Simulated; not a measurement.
An input meant for HgI2⁺ (charge 1, doublet; atoms displaced at random, 0.03 Å in each coordinate).

```yaml
crystal:
  periodic: [false, false, false]
  atoms:
    - {symbol: Hg, position_ang: [-0.005752, -0.058328, -0.017407]}
    - {symbol: I, position_ang: [-0.002638, -0.026689, 2.569307]}
    - {symbol: I, position_ang: [0.016976, -0.048619, -2.610804]}
basis:
  gaussian: {orbitals: def2-SVP, nuclear_model: gaussian}
total_charge: 1
magnetization: {spin_polarized: true, initial_magnetization: 1}
hamiltonian: {xc: {name: HF}}
correlation: {active_space: {window: {electrons: 6, orbitals: 2}}}
scf: {lower_state_search: off}
```

```sh
$ dft run in.yaml --threads 2 --pin off --events-out ev --progress --plain --max-ram 4352MiB
```

It prints (some lines left out):

```
Error: invalid value for `correlation.active_space`: it starts from restricted Hartree–Fock orbitals; set hamiltonian.xc: hf without magnetization.spin_polarized
```

In the def2 sets Hg, I take a core potential; there is no spin–orbit coupling.

The run behind this (3 atoms in its input) lasted 0.05 s of wall time on 2 threads of Intel Xeon Platinum 8259CL. The host was shared with other jobs. The program was a development build.
